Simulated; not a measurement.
Results of a calculation; reference values are marked as such.
Q: The mean radii <r> (bohr) of the occupied orbitals of an atom or ion are listed with their occupations. Code: a radial shooting solver on a logarithmic mesh with Libxc functionals. Model: Dirac Kohn-Sham, LDA (Slater exchange, Perdew-Wang correlation), spin-unpolarised, spherical densities, point nucleus.

| orbital | occ. | <r> |
|---|---|---|
| 1s1/2 | 2 | 0.01237 |
| 2s1/2 | 2 | 0.05109 |
| 2p1/2 | 2 | 0.04100 |
| 2p3/2 | 4 | 0.05210 |
| 3s1/2 | 2 | 0.1335 |
| 3p1/2 | 2 | 0.1250 |
| 3p3/2 | 4 | 0.1448 |
| 3d3/2 | 4 | 0.1244 |
| 3d5/2 | 6 | 0.1301 |
| 4s1/2 | 2 | 0.2886 |
| 4p1/2 | 2 | 0.2859 |
| 4p3/2 | 4 | 0.3243 |
| 4d3/2 | 4 | 0.3184 |
| 4d5/2 | 6 | 0.3295 |
| 4f5/2 | 6 | 0.3133 |
| 4f7/2 | 8 | 0.3186 |
| 5s1/2 | 2 | 0.5891 |
| 5p1/2 | 2 | 0.6084 |
| 5p3/2 | 4 | 0.6898 |
| 5d3/2 | 4 | 0.7583 |
| 5d5/2 | 6 | 0.7866 |
| 6s1/2 | 2 | 1.304 |
| 6p1/2 | 2 | 1.457 |
| 6p3/2 | 4 | 1.725 |
| 5f5/2 | 6 | 1.168 |
| 5f7/2 | 4 | 1.212 |

Name the element and its charge. Open shells, if any, fill j = l - 1/2 first.

A: Z = 98, californium, charge +2: Cf2+ in [Rn] 5f10. The 1s radius gives Z: for a bare nucleus <r> = (2 gamma + 1)/(2Z) with gamma = sqrt(1 - (Z/c)^2), 0.01223 bohr for Z = 98, and screening makes it slightly larger (0.01237 here). The occupations add up to 96, and the charge is Z minus that.

Time and hardware: the calculation behind this took 0.18 s of wall time on one thread (processor not recorded).
